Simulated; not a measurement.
Reaction (formal exchange of groups at the Se–Al bond): `C[Se][AlH][OH]` + `N=CCO` → `C[Se]CC=N` + `[OH][AlH][OH]`

Computed with an electronic-structure code on PBE0-D4/def2-TZVP structures; ΔE is electronic, products minus reactants. CBS: MP2 limit from def2 TZ/QZ plus the TZ coupled-cluster correction, frozen cores. This one scheme is used for every species. DFT in def2-TZVPP. For Se outer-core shells are correlated without core-valence functions, which leaves a few kJ/mol of doubt a bond. Scalar relativity is left out up to krypton. One conformer a species, not always the lowest.

`C[Se][AlH][OH]`:

Z-matrix (Å, degrees):
```
C
Se 1 1.966
H 1 1.089 2 110.8
H 1 1.088 2 108.2 3 120.3
H 1 1.087 2 108.2 3 -120.3
Al 2 2.306 1 96.9 3 -0.7
O 6 1.691 2 121.5 1 -179.8
H 6 1.576 2 119.8 1 0.2
H 7 0.955 6 125.1 2 0.1
```

`N=CCO`:

Z-matrix (Å, degrees):
```
C
C 1 1.493
O 1 1.390 2 112.2
H 1 1.101 2 108.1 3 122.8
H 1 1.101 2 108.2 3 -122.8
N 2 1.262 1 118.7 3 0.0
H 2 1.096 1 116.8 3 -180.0
H 3 0.971 1 105.3 2 0.0
H 6 1.016 2 112.9 1 180.0
```

`C[Se]CC=N`:

Cartesian coordinates in Å:
```
C 1.245 0.073 1.424
Se 0.425 1.477 0.360
C -0.047 0.372 -1.166
C -1.219 -0.550 -0.964
N -2.027 -0.590 0.000
H 2.120 -0.322 0.911
H 1.552 0.530 2.364
H 0.527 -0.721 1.624
H -0.265 1.062 -1.987
H 0.833 -0.201 -1.471
H -1.367 -1.265 -1.781
H -1.778 0.134 0.685
```

`[OH][AlH][OH]`:

Cartesian coordinates in Å:
```
O -1.357 -0.372 0.545
Al -0.118 -0.070 -0.566
O 1.442 0.423 -0.136
H -1.300 -0.296 1.495
H -0.434 -0.260 -2.087
H 1.767 0.576 0.749
```

CCSD(T)/CBS gives -0.67 eV.

(1) Another level gave -0.75 eV. Which?
A. SCS-MP2/def2-TZVPP
B. PBE0-D4/def2-TZVPP
C. ωB97M-V/def2-TZVPP
D. r2SCAN/def2-TZVPP

Largest T1 diagnostic among the species: 0.012.

Results:

(1) A. SCS-MP2/def2-TZVPP -0.75, r2SCAN -0.55, ωB97M-V -0.61, PBE0-D4 -0.49 eV.

In def2-TZVPP, CCSD(T) changes the Hartree–Fock value by −0.20 eV (the triples alone add −0.01 eV) and MP2 changes it by −0.29 eV. The D4 term adds −0.06 eV with B3LYP and −0.03 eV with PBE0; it sums over pairs of atoms, weighted by their polarisabilities, and B3LYP, whose exchange is more repulsive, gets the larger term.

B3LYP here is the variant with VWN-RPA as its local correlation; programs differ in this.

CCSD(T)/CBS has its own doubt, a few kJ/mol and more with outer-core shells, so smaller differences from it don't rank the levels.

Wall times of runs on species here (6 to 12 atoms): PBE0-D4/def2-TZVPP single point (4 runs), 0.45 to 3.6 s each; B97M-V/def2-TZVPP single point (2 runs), 1.1 to 9.5 s each; wB97M-V/def2-TZVPP single point (4 runs), 1.4 to 12 s each; PBE0-D4/def2-TZVP relaxation (4 runs), 2.6 to 34 s each; PBE0-D4/def2-TZVP vibrational analysis (2 runs), 11 s to 1.7 min each; CCSD(T)/def2-TZVPP single point (4 runs), 2.7 s to 5.1 min each. They ran on 2 to 4 threads of various Arm Neoverse and Intel Xeon processors. The hosts were shared with other jobs. The program was a development build.
